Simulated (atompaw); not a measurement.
**Pseudopotential generation for praseodymium (Pr): PAW (atompaw), PBE, scalar-relativistic.**

praseodymium, PAW, made with atompaw 4.2.0.5 (PBE, scalar-relativistic). Core [Kr] 4d10, reference 4f3 5s2 5p6 5d0 6s2 6p0. Waves: 5s (bound): rc 2.70 bohr; 6s (bound): rc 2.10 bohr; 5p (bound): rc 2.45 bohr; 6p (bound, empty): rc 2.50 bohr; 5d (bound, empty): rc 3.00 bohr; 5d channel at 0.75 Ry: rc 3.00 bohr; 4f (bound): rc 1.65 bohr; 4f channel at 0.95 Ry: rc 1.65 bohr. Local part: vpsmatchnc scheme with l = 4 at 0 Ry, radius 2.10 bohr. Core correction: smooth core density matched at 1.85 bohr. Augmentation charge: sinc compensation charge, radius 2.60 bohr; PAW radius 3.00 bohr; waves and projectors: custom rrkj gramschmidtortho.

Does this generation succeed?

No. atompaw 4.2.0.5 stopped with "atompaw: The overlap operator has at least one negative eigenvalue!": the overlap operator built from these waves and projectors is not positive definite.

Time and hardware: the atompaw run behind this lasted 66 s of wall time on one thread (processor not recorded).
